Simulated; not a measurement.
The gradient vanishes at this geometry of SnCl4.

```xyz
5

Cl    -1.7758    -0.8387    -1.1759
Sn    -0.0001    -0.0001     0.0000
Cl    -0.2960     2.2455     0.3307
Cl     1.9300    -0.3496    -1.1799
Cl     0.1417    -1.0572     2.0252
```
Charge 0, spin multiplicity 1.

Is this stationary point a minimum or a saddle point for PBE0/def2-TZVP with def2 ECPs, unrestricted? Give the evidence from the Hessian.

Minimum. Modes (cm⁻¹): 94, 94, 125, 125, 125, 365 (the lowest ones). No other multiplicity that converged ends lower. At this point <S²> = 0.00. Spin–orbit coupling is left out, which matters for heavy atoms.
